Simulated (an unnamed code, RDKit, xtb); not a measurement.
Molecule: CClF, charge 0, multiplicity 1. SMILES: [C](F)Cl

Atoms: F1, C2, Cl3. Bonds: F1-C2, C2-Cl3.

Optimised bond lengths (Å) and angles (degrees) at several levels: GFN-FF with xtb; UFF with RDKit; GFN1-xTB with xtb; HF/def2-TZVP with the unnamed code; MP2/def2-TZVP with the unnamed code.

```
coordinate  GFN-FF    UFF  GFN1-xTB  HF/def2-TZVP  MP2/def2-TZVP
----------  ------  -----  --------  ------------  -------------
F1-C2        1.295  1.382     1.309           [?]          1.296
C2-Cl3       1.609  1.778     1.666           [?]          1.731
F1-C2-Cl3    145.0  109.5     109.3           [?]          106.9
```

Fill in the missing entries.


- F1-C2, HF/def2-TZVP: 1.266
- C2-Cl3, HF/def2-TZVP: 1.732
- F1-C2-Cl3, HF/def2-TZVP: 107.0
